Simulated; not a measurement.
Species: No LXXXVI. Configuration: [Ne] 3s2 3p5.

Calculated with a radial shooting solver on a logarithmic mesh with Libxc functionals: Dirac Kohn-Sham, LB94 model potential, spin-unpolarised, spherical densities, finite nucleus; open shells fill j = l - 1/2 first; Fermi nuclear charge, rms radius 5.9 fm (estimated from 0.836 A^(1/3) + 0.57 fm).

Energy parts (hartree):
| part | energy |
|---|---|
| kinetic | 37756.8373 |
| electron-nucleus | -66611.5145 |
| Hartree | 2177.3264 |
(The LB94 potential has no energy functional, so no total or exchange-correlation energy is given.)

Orbitals (lengths in bohr, moments of r in powers of bohr; r(90%) holds 90 % of the orbital's charge):
orbital,occ.,eigenvalue (hartree),<r>,<r^4>,<1/r>,r(90%)
1s1/2,2,-5814.040,0.01160,1.101e-07,149.6,0.0218
2s1/2,2,-1369.109,0.04741,0.00001355,39.16,0.0756
2p1/2,2,-1340.138,0.03767,7.393e-06,39.26,0.0647
2p3/2,4,-1096.488,0.04907,0.00001674,25.99,0.0797
3s1/2,2,-540.4357,0.1187,0.0003969,14.93,0.175
3p1/2,2,-529.4552,0.1098,0.0003177,14.91,0.166
3p3/2,3,-463.6550,0.1275,0.0005448,11.22,0.190

The highest occupied level is 3p3/2 at -12616.7 eV. The density falls to 0.001 e/bohr^3 at r = 0.41 bohr. The electron density at the nucleus is 1.44e+07 e/bohr^3. For comparison, the ionisation energy in NIST's Atomic Spectra Database is 12600 eV (theoretical). In exact Kohn-Sham theory the highest level is minus the ionisation energy, but local and semilocal functionals leave it too shallow, through self-interaction and a potential that decays too fast; potentials with the right tail come closer.

Beside tabulated values, note that spin-unpolarised runs miss the spin-polarisation part of the exchange energy of open shells.

Timing: the run behind this took 0.06 s of wall time on one thread (processor not recorded).
